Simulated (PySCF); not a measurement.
PySCF job for C3H8BNO, SMILES [C@@H]1(OB(N)C1)C, CAM-B3LYP/def2-TZVP. The structure is a stationary point at B3LYP-D3(BJ)/def2-SVP. The structure was generated by enumeration; whether it is a known compound was not checked. The values are those of a single conformer.

```python
import numpy as np
from pyscf import gto, scf, dft, lo
from pyscf.data import radii
from pyscf.prop.polarizability import rks as pol

mol = gto.M(
    atom='''
    C    -2.15165699    0.43534042    0.14871709
    C    -0.96582808   -0.49015873   -0.01083548
    C     0.09021682   -0.50579701    1.12488784
    B     0.98975780    0.02660191   -0.07598522
    N     2.31865185    0.40225696   -0.29362906
    O    -0.02773085    0.01307123   -1.01510934
    H    -1.81928712    1.43875338    0.46026854
    H    -2.69733177    0.53455379   -0.80278847
    H    -2.84491673    0.04410286    0.91086452
    H    -1.30021946   -1.49929348   -0.30998776
    H     0.31749175   -1.49923336    1.53819820
    H    -0.12411773    0.19056911    1.94965599
    H     2.65333670    0.70885012   -1.19954034
    H     3.02114860    0.39201136    0.43291673
    ''',
    basis='def2-TZVP',
    charge=0,
    spin=0,
    max_memory=1600,
    verbose=4,
)
mf = dft.RKS(mol, xc='cam-b3lyp').density_fit(auxbasis='def2-universal-jkfit')
mf.grids.level = 3
mf.conv_tol = 1e-10
mf.max_cycle = 100
mf.kernel()
mf.analyze()

# [left out here: the lines that compute and print the populations, bond orders and multipoles]
```

Log of the run:

```
PySCF version 2.14.0

[INPUT] verbose = 4
[INPUT] num. atoms = 14
[INPUT] num. electrons = 46
[INPUT] charge = 0
[INPUT] spin (= nelec alpha-beta = 2S) = 0
[INPUT] symmetry False subgroup None
[INPUT] Mole.unit = angstrom
[INPUT] Symbol           X                Y                Z      unit          X                Y                Z       unit  Magmom
[INPUT]  1 C     -2.151656990000   0.435340420000   0.148717090000 AA   -4.066042425106   0.822674164753   0.281034570142 Bohr   0.0
[INPUT]  2 C     -0.965828080000  -0.490158730000  -0.010835480000 AA   -1.825150554615  -0.926265757265  -0.020476089628 Bohr   0.0
[INPUT]  3 C      0.090216820000  -0.505797010000   1.124887840000 AA    0.170485081629  -0.955817823524   2.125729938454 Bohr   0.0
[INPUT]  4 B      0.989757800000   0.026601910000  -0.075985220000 AA    1.870371171652   0.050270324290  -0.143591255315 Bohr   0.0
[INPUT]  5 N      2.318651850000   0.402256960000  -0.293629060000 AA    4.381616974716   0.760155486100  -0.554878505613 Bohr   0.0
[INPUT]  6 O     -0.027730850000   0.013071230000  -1.015109340000 AA   -0.052403711701   0.024701044811  -1.918278639088 Bohr   0.0
[INPUT]  7 H     -1.819287120000   1.438753380000   0.460268540000 AA   -3.437954398749   2.718849848992   0.869781484353 Bohr   0.0
[INPUT]  8 H     -2.697331770000   0.534553790000  -0.802788470000 AA   -5.097218312388   1.010160261948  -1.517050344259 Bohr   0.0
[INPUT]  9 H     -2.844916730000   0.044102860000   0.910864520000 AA   -5.376113466893   0.083342326710   1.721284479383 Bohr   0.0
[INPUT] 10 H     -1.300219460000  -1.499293480000  -0.309987760000 AA   -2.457058681230  -2.833254057546  -0.585791968367 Bohr   0.0
[INPUT] 11 H      0.317491750000  -1.499233360000   1.538198200000 AA    0.599972454309  -2.833140447211   2.906773323299 Bohr   0.0
[INPUT] 12 H     -0.124117730000   0.190569110000   1.949655990000 AA   -0.234548516903   0.360123425702   3.684315858218 Bohr   0.0
[INPUT] 13 H      2.653336700000   0.708850120000  -1.199540340000 AA    5.014079679257   1.339532590165  -2.266802717968 Bohr   0.0
[INPUT] 14 H      3.021148600000   0.392011360000   0.432916730000 AA    5.709143435613   0.740794108118   0.818094054442 Bohr   0.0

nuclear repulsion = 228.75702043066
number of shells = 98
number of NR pGTOs = 340
number of NR cGTOs = 234
basis = def2-TZVP
ecp = {}


[settings echo left out]
init E= -274.787451405685
  HOMO = -0.333912605612348  LUMO = 0.0113442478037909  gap/eV = 9.39492
cycle= 1 E= -273.89460085288  delta_E= 0.893  |g|= 0.77  |ddm|= 2.68
  HOMO = -0.195326129118534  LUMO = 0.0706798099548984  gap/eV = 7.23839
cycle= 2 E= -273.823329244199  delta_E= 0.0713  |g|= 1.04  |ddm|= 1.22
  HOMO = -0.322183617658965  LUMO = 0.0634512788008266  gap/eV = 10.49366
cycle= 3 E= -274.01031194262  delta_E= -0.187  |g|= 0.107  |ddm|= 0.778
  HOMO = -0.330232825159158  LUMO = 0.0605450816889501  gap/eV = 10.63361
cycle= 4 E= -274.012201888309  delta_E= -0.00189  |g|= 0.0459  |ddm|= 0.0887
  HOMO = -0.327102506329101  LUMO = 0.0623744098913299  gap/eV = 10.59821
cycle= 5 E= -274.012619348446  delta_E= -0.000417  |g|= 0.00901  |ddm|= 0.0321
  HOMO = -0.327610522267108  LUMO = 0.0622386587484023  gap/eV = 10.60834
cycle= 6 E= -274.012634779453  delta_E= -1.54e-05  |g|= 0.00288  |ddm|= 0.00644
  HOMO = -0.327538422211614  LUMO = 0.0622188038905875  gap/eV = 10.60583
cycle= 7 E= -274.012636722662  delta_E= -1.94e-06  |g|= 0.000516  |ddm|= 0.00305
  HOMO = -0.327559834752467  LUMO = 0.0622163395792299  gap/eV = 10.60635
cycle= 8 E= -274.012636799327  delta_E= -7.67e-08  |g|= 0.000122  |ddm|= 0.000779
  HOMO = -0.327553965319211  LUMO = 0.0622156371416089  gap/eV = 10.60617
cycle= 9 E= -274.012636803516  delta_E= -4.19e-09  |g|= 4.16e-05  |ddm|= 0.000154
  HOMO = -0.327554842703176  LUMO = 0.0622154389975229  gap/eV = 10.60619
cycle= 10 E= -274.01263680403  delta_E= -5.14e-10  |g|= 1.1e-05  |ddm|= 5.51e-05
  HOMO = -0.327555337315346  LUMO = 0.0622152183927831  gap/eV = 10.60620
cycle= 11 E= -274.012636804065  delta_E= -3.42e-11  |g|= 3.94e-06  |ddm|= 1.35e-05
  HOMO = -0.327555787212741  LUMO = 0.0622151826979938  gap/eV = 10.60621
Extra cycle  E= -274.012636804066  delta_E= -1.08e-12  |g|= 4.35e-06  |ddm|= 5.68e-06
converged SCF energy = -274.012636804066
**** SCF Summaries ****
Total Energy =                        -274.012636804065608
Nuclear Repulsion Energy =             228.757020430659907
One-electron Energy =                 -824.486374400714794
Two-electron Energy =                  321.716717165989280
Two-electron Coulomb Energy =          360.524196922696547
DFT Exchange-Correlation Energy =      -38.807479756707252
HOMO-LUMO gap [eV] =                    10.606208321630820
**** MO energy ****
MO #1   energy= -19.1844385852741  occ= 2
MO #2   energy= -14.3740992160046  occ= 2
MO #3   energy= -10.2977585039043  occ= 2
MO #4   energy= -10.2342048242239  occ= 2
MO #5   energy= -10.2188317910428  occ= 2
MO #6   energy= -6.82605328950367  occ= 2
[...]
pop of  2 C 4dxy          0.00015
pop of  2 C 4dyz          0.00051
pop of  2 C 4dz^2         0.00024
pop of  2 C 4dxz          0.00029
pop of  2 C 4dx2-y2       0.00026
pop of  2 C 4f-3          0.00013
pop of  2 C 4f-2          0.00029
pop of  2 C 4f-1          0.00040
pop of  2 C 4f+0          0.00016
pop of  2 C 4f+1          0.00011
pop of  2 C 4f+2          0.00085
pop of  2 C 4f+3          0.00010
pop of  3 B 1s            1.99964
pop of  3 B 2s            0.70906
pop of  3 B 3s            0.00622
pop of  3 B 4s            0.00038
pop of  3 B 5s            0.00086
pop of  3 B 2px           0.68296
pop of  3 B 2py           0.54167
pop of  3 B 2pz           0.67958
pop of  3 B 3px           0.00763
pop of  3 B 3py           0.00315
pop of  3 B 3pz           0.01313
pop of  3 B 4px           0.00193
pop of  3 B 4py           0.00084
pop of  3 B 4pz           0.00095
pop of  3 B 3dxy          0.00561
pop of  3 B 3dyz          0.00175
pop of  3 B 3dz^2         0.00164
pop of  3 B 3dxz          0.00162
pop of  3 B 3dx2-y2       0.00228
pop of  3 B 4dxy          0.00028
pop of  3 B 4dyz          0.00018
pop of  3 B 4dz^2         0.00076
pop of  3 B 4dxz          0.00072
pop of  3 B 4dx2-y2       0.00017
pop of  3 B 4f-3          0.00123
pop of  3 B 4f-2          0.00026
pop of  3 B 4f-1          0.00007
pop of  3 B 4f+0          0.00010
pop of  3 B 4f+1          0.00026
pop of  3 B 4f+2          0.00032
pop of  3 B 4f+3          0.00117
pop of  4 N 1s            1.99991
pop of  4 N 2s            1.22165
pop of  4 N 3s            0.00202
pop of  4 N 4s            0.00102
pop of  4 N 5s            0.00003
pop of  4 N 2px           1.33012
pop of  4 N 2py           1.64837
pop of  4 N 2pz           1.25825
pop of  4 N 3px           0.00221
pop of  4 N 3py           0.01539
pop of  4 N 3pz           0.00313
pop of  4 N 4px           0.00047
pop of  4 N 4py           0.00054
pop of  4 N 4pz           0.00072
pop of  4 N 3dxy          0.00053
pop of  4 N 3dyz          0.00053
pop of  4 N 3dz^2         0.00105
pop of  4 N 3dxz          0.00099
pop of  4 N 3dx2-y2       0.00177
pop of  4 N 4dxy          0.00012
pop of  4 N 4dyz          0.00006
pop of  4 N 4dz^2         0.00003
pop of  4 N 4dxz          0.00022
pop of  4 N 4dx2-y2       0.00018
pop of  4 N 4f-3          0.00036
pop of  4 N 4f-2          0.00013
pop of  4 N 4f-1          0.00028
pop of  4 N 4f+0          0.00019
pop of  4 N 4f+1          0.00068
pop of  4 N 4f+2          0.00045
pop of  4 N 4f+3          0.00037
pop of  5 O 1s            1.99995
pop of  5 O 2s            1.61161
pop of  5 O 3s            0.00376
pop of  5 O 4s            0.00095
pop of  5 O 5s            0.00002
pop of  5 O 2px           1.43099
pop of  5 O 2py           1.70541
pop of  5 O 2pz           1.67408
pop of  5 O 3px           0.00377
pop of  5 O 3py           0.00379
pop of  5 O 3pz           0.00335
pop of  5 O 4px           0.00015
pop of  5 O 4py           0.00023
pop of  5 O 4pz           0.00031
pop of  5 O 3dxy          0.00046
pop of  5 O 3dyz          0.00290
pop of  5 O 3dz^2         0.00302
pop of  5 O 3dxz          0.00384
pop of  5 O 3dx2-y2       0.00089
pop of  5 O 4dxy          0.00006
pop of  5 O 4dyz          0.00020
pop of  5 O 4dz^2         0.00023
pop of  5 O 4dxz          0.00021
pop of  5 O 4dx2-y2       0.00016
pop of  5 O 4f-3          0.00008
pop of  5 O 4f-2          0.00007
pop of  5 O 4f-1          0.00005
pop of  5 O 4f+0          0.00005
pop of  5 O 4f+1          0.00002
pop of  5 O 4f+2          0.00026
pop of  5 O 4f+3          0.00010
pop of  6 H 1s            0.88563
pop of  6 H 2s            0.00358
pop of  6 H 3s            0.00223
pop of  6 H 2px           0.00006
pop of  6 H 2py           0.00066
pop of  6 H 2pz           0.00006
pop of  7 H 1s            0.87726
pop of  7 H 2s            0.00394
pop of  7 H 3s            0.00228
pop of  7 H 2px           0.00019
pop of  7 H 2py           0.00004
pop of  7 H 2pz           0.00056
pop of  8 H 1s            0.88234
pop of  8 H 2s            0.00338
pop of  8 H 3s            0.00214
pop of  8 H 2px           0.00037
pop of  8 H 2py           0.00008
pop of  8 H 2pz           0.00037
pop of  9 H 1s            0.89489
pop of  9 H 2s            0.00412
pop of  9 H 3s            0.00248
pop of  9 H 2px           0.00020
pop of  9 H 2py           0.00076
pop of  9 H 2pz           0.00028
pop of  10 H 1s           0.87662
pop of  10 H 2s           0.00333
pop of  10 H 3s           0.00211
pop of  10 H 2px          0.00016
pop of  10 H 2py          0.00051
pop of  10 H 2pz          0.00018
pop of  11 H 1s           0.87954
pop of  11 H 2s           0.00310
pop of  11 H 3s           0.00210
pop of  11 H 2px          0.00012
pop of  11 H 2py          0.00028
pop of  11 H 2pz          0.00045
pop of  12 H 1s           0.74533
pop of  12 H 2s           0.00596
pop of  12 H 3s           0.00402
pop of  12 H 2px          0.00015
pop of  12 H 2py          0.00124
pop of  12 H 2pz          0.00061
pop of  13 H 1s           0.74368
pop of  13 H 2s           0.00534
pop of  13 H 3s           0.00396
pop of  13 H 2px          0.00038
pop of  13 H 2py          0.00126
pop of  13 H 2pz          0.00042
 [note: PySCF takes these on meta-Lowdin orbitals]
 ** Mulliken atomic charges  **
charge of    0C =     -0.33192
charge of    1C =      0.16552
charge of    2C =     -0.37565
charge of    3B =      0.33356
charge of    4N =     -0.49175
charge of    5O =     -0.45098
charge of    6H =      0.10777
charge of    7H =      0.11574
charge of    8H =      0.11130
charge of    9H =      0.09727
charge of   10H =      0.11710
charge of   11H =      0.11441
charge of   12H =      0.24269
charge of   13H =      0.24495
Dipole moment(X, Y, Z, Debye):  0.97598, -0.03552,  1.19520
Mulliken charges [-0.3586  0.1474 -0.3679  0.2798 -0.469  -0.3547  0.1119  0.1233  0.1144
  0.0788  0.1145  0.1135  0.2333  0.2332] spin [0. 0. 0. 0. 0. 0. 0. 0. 0. 0. 0. 0. 0. 0.]
lowdin charges [-0.2874 -0.2481 -0.1687 -0.8382  0.0376  0.3251  0.1272  0.127   0.1266
  0.1384  0.1454  0.1475  0.1847  0.1828] spin [0. 0. 0. 0. 0. 0. 0. 0. 0. 0. 0. 0. 0. 0.]
meta_lowdin charges [-0.3319  0.1655 -0.3756  0.3336 -0.4918 -0.451   0.1078  0.1157  0.1113
  0.0973  0.1171  0.1144  0.2427  0.245 ] spin [0. 0. 0. 0. 0. 0. 0. 0. 0. 0. 0. 0. 0. 0.]
IAO charges [-0.4129  0.1357 -0.4611  0.428  -0.5994 -0.4808  0.136   0.145   0.139
  0.1269  0.1456  0.1422  0.2767  0.2791] spin [0. 0. 0. 0. 0. 0. 0. 0. 0. 0. 0. 0. 0. 0.]
bond order C1-C2: Mayer 0.952, Wiberg (Lowdin) 1.273
bond order C1-C3: Mayer 0.009, Wiberg (Lowdin) 0.122
bond order C2-C3: Mayer 0.933, Wiberg (Lowdin) 1.102
bond order C2-B4: Mayer 0.026, Wiberg (Lowdin) 0.473
bond order C3-B4: Mayer 1.011, Wiberg (Lowdin) 1.148
bond order B4-N5: Mayer 1.344, Wiberg (Lowdin) 1.831
bond order C1-O6: Mayer -0.008, Wiberg (Lowdin) 0.101
bond order C2-O6: Mayer 0.911, Wiberg (Lowdin) 1.229
bond order C3-O6: Mayer -0.004, Wiberg (Lowdin) 0.177
bond order B4-O6: Mayer 1.236, Wiberg (Lowdin) 1.753
bond order N5-O6: Mayer 0.012, Wiberg (Lowdin) 0.102
bond order C1-H7: Mayer 0.970, Wiberg (Lowdin) 0.895
bond order C1-H8: Mayer 0.978, Wiberg (Lowdin) 0.900
bond order C1-H9: Mayer 0.970, Wiberg (Lowdin) 0.898
bond order C2-H10: Mayer 0.971, Wiberg (Lowdin) 0.833
bond order C3-H11: Mayer 0.956, Wiberg (Lowdin) 0.844
bond order C3-H12: Mayer 0.956, Wiberg (Lowdin) 0.838
bond order B4-H13: Mayer 0.025, Wiberg (Lowdin) 0.135
bond order N5-H13: Mayer 0.911, Wiberg (Lowdin) 0.895
bond order B4-H14: Mayer 0.021, Wiberg (Lowdin) 0.135
bond order N5-H14: Mayer 0.920, Wiberg (Lowdin) 0.900
dipole / D [ 0.976  -0.0355  1.1952] traceless quadrupole (Buckingham) / D A [[ 7.8196  2.888  -0.9959]
 [ 2.888  -3.0941 -0.5481]
 [-0.9959 -0.5481 -4.7255]]
ESP charges [-0.6457  0.5997 -0.7496  0.863  -1.2363 -0.576   0.1728  0.1701  0.1501
 -0.0109  0.1609  0.1809  0.4716  0.4494]
Isotropic polarizability 58.6971975102
Polarizability anisotropy 18.8221066973
 [note: PySCF takes this from the diagonal elements alone, so it depends on the axes; with the off-diagonal elements (xy 2.42, xz -1.19, yz -2.07 bohr^3) the rotationally invariant anisotropy is larger]
```

The run converged.
